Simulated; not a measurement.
Spin states of [ClGe]+, started from a rough xTB geometry. Each multiplicity (1, 3) was relaxed separately from this start (or a copy with other small noise):

```xyz
2

Cl     0.0534    -0.0252    -1.0118
Ge    -0.0534     0.0252     1.0118
```

Charge 1. Energies are electronic, without zero-point terms. Only these multiplicities were tried. The multiplicity alone is fixed; the spatial state is the one that the search reached.

**Question.** Give the order of the spin states from r2SCANh/def2-TZVP (unrestricted).

**Answer.** Singlet < triplet. The singlet lies lowest; the triplet follows 90.0 kcal/mol above it.

```csv
state,ΔE (kcal/mol),<S²>,point group,bonding,Hessian
singlet,0.0,0.00,C∞v,same bonds,minimum
triplet,90.0,2.01,C∞v,same bonds,minimum
```

- singlet: Bonds (Å): Cl1–Ge2 2.055.
- triplet: Bond lengths (Å): Cl1–Ge2 2.097.
